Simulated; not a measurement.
All-electron atom: Ts in [Rn] 5f14 6d10 7s1 7p6 (a chosen configuration; the ground configuration is not known).

Calculated with a radial shooting solver on a logarithmic mesh with Libxc functionals: Dirac Kohn-Sham, PBE, spin-unpolarised, spherical densities, point nucleus.

Energy parts (eV):
| part | energy |
|---|---|
| total | -1465043.63 |
| kinetic | 2315211.06 |
| electron-nucleus | -4268895.54 |
| Hartree | 509801.58 |
| exchange-correlation | -21160.74 |

Orbitals (lengths in bohr, moments of r in powers of bohr; <r^-3> diverges for s and p1/2; r(max) is where P^2 peaks):
1s1/2: occ. 2; eigenvalue (eV) -219136.9; r(max) 0.004490
2s1/2: occ. 2; eigenvalue (eV) -45619.88; r(max) 0.03120
2p1/2: occ. 2; eigenvalue (eV) -44172.44; r(max) 0.01965
2p3/2: occ. 4; eigenvalue (eV) -29989.32; r(max) 0.03281; <r^-3> 88000
3s1/2: occ. 2; eigenvalue (eV) -12346.46; r(max) 0.09106
3p1/2: occ. 2; eigenvalue (eV) -11724.18; r(max) 0.08270
3p3/2: occ. 4; eigenvalue (eV) -8261.375; r(max) 0.1080; <r^-3> 24470
3d3/2: occ. 4; eigenvalue (eV) -7440.763; r(max) 0.08130; <r^-3> 4446
3d5/2: occ. 6; eigenvalue (eV) -6893.693; r(max) 0.08723; <r^-3> 2834
4s1/2: occ. 2; eigenvalue (eV) -3617.186; r(max) 0.2026
4p1/2: occ. 2; eigenvalue (eV) -3325.968; r(max) 0.1974
4p3/2: occ. 4; eigenvalue (eV) -2324.184; r(max) 0.2433; <r^-3> 7329
4d3/2: occ. 4; eigenvalue (eV) -1920.755; r(max) 0.2293; <r^-3> 1314
4d5/2: occ. 6; eigenvalue (eV) -1769.916; r(max) 0.2405; <r^-3> 804.5
4f5/2: occ. 6; eigenvalue (eV) -1242.488; r(max) 0.1953; <r^-3> 222.0
4f7/2: occ. 8; eigenvalue (eV) -1197.470; r(max) 0.2000; <r^-3> 199.0
5s1/2: occ. 2; eigenvalue (eV) -991.6564; r(max) 0.4018
5p1/2: occ. 2; eigenvalue (eV) -862.1616; r(max) 0.4054
5p3/2: occ. 4; eigenvalue (eV) -565.9411; r(max) 0.4898; <r^-3> 2163
5d3/2: occ. 4; eigenvalue (eV) -392.0977; r(max) 0.5025; <r^-3> 356.2
5d5/2: occ. 6; eigenvalue (eV) -352.2586; r(max) 0.5248; <r^-3> 213.4
5f5/2: occ. 6; eigenvalue (eV) -144.1419; r(max) 0.5518; <r^-3> 46.43
5f7/2: occ. 8; eigenvalue (eV) -135.0147; r(max) 0.5634; <r^-3> 40.98
6s1/2: occ. 2; eigenvalue (eV) -208.9417; r(max) 0.7807
6p1/2: occ. 2; eigenvalue (eV) -160.0763; r(max) 0.8152
6p3/2: occ. 4; eigenvalue (eV) -90.7439; r(max) 1.003; <r^-3> 477.8
6d3/2: occ. 4; eigenvalue (eV) -35.7479; r(max) 1.148; <r^-3> 58.09
6d5/2: occ. 6; eigenvalue (eV) -29.4533; r(max) 1.212; <r^-3> 33.07
7s1/2: occ. 1; eigenvalue (eV) -25.9151; r(max) 1.662
7p1/2: occ. 2; eigenvalue (eV) -13.6689; r(max) 1.872
7p3/2: occ. 4; eigenvalue (eV) -5.3624; r(max) 2.531; <r^-3> 47.01

The highest occupied level is 7p3/2 at -5.362 eV. Summed over all electrons, <r^2> = 100.4 bohr^2, which gives a Langevin (diamagnetic) susceptibility term of -79.5 x 10^-6 cm^3/mol. The density falls to 0.001 e/bohr^3 at r = 4.94 bohr.

Run on one thread of a shared host, so times are rough (AMD EPYC 7R43 64-Core Processor): 0.25 s of CPU time, 0.25 s wall, 15 iterations on 2728 mesh points.
